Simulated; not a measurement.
Program: an electronic-structure code. Geometries: PBE0-D4/def2-TZVP. ΔE: electronic, gas phase. CCSD(T)/CBS adds triple-zeta CCSD(T) − MP2 to the extrapolated MP2 energy (def2 sets, frozen cores). Functionals use def2-TZVPP. Scalar relativity is left out up to krypton. One conformer a species, not always the lowest. Close contacts that the SMILES don't draw, and that count in the energies: H···Al 1.99 Å in `B[NH][AlH][Cl]`.

Consider the redistribution: `[BH2][Zn][OH]` + `[SiH3][NH][AlH][Cl]` → `B[NH][AlH][Cl]` + `[OH][Zn][SiH3]`.

```tsv
level	ΔE (eV)
r2SCAN0-D4	-1.31
HF/def2-SVP	-1.16
```

**Question.** What does CCSD(T)/CBS give? (Estimate.)

**Answer.** The program gave: -1.21 eV. The listed levels differ from it by -0.10, 0.05 eV.

Largest T1 diagnostic among the species: 0.017.

In def2-TZVPP, CCSD(T) changes the Hartree–Fock value by −0.22 eV (the triples alone add −0.04 eV) and MP2 changes it by −0.19 eV. From PBE to PBE0 (25 % exact exchange), in def2-TZVPP and without D4, ΔE moves by +0.04 eV.

CCSD(T)/CBS has its own doubt, a few kJ/mol, so smaller differences from it don't rank the levels.

Wall-clock times of runs on species here (6 to 9 atoms): CCSD(T)/def2-SVP single point (2 runs), 1.2 to 3.7 s each; PBE0-D4/def2-TZVP vibrational analysis (4 runs), 60 s to 3.2 min each. They ran on 2 threads of various AMD EPYC, Arm Neoverse and Intel Xeon processors. The hosts were shared with other jobs. The program was a development build.
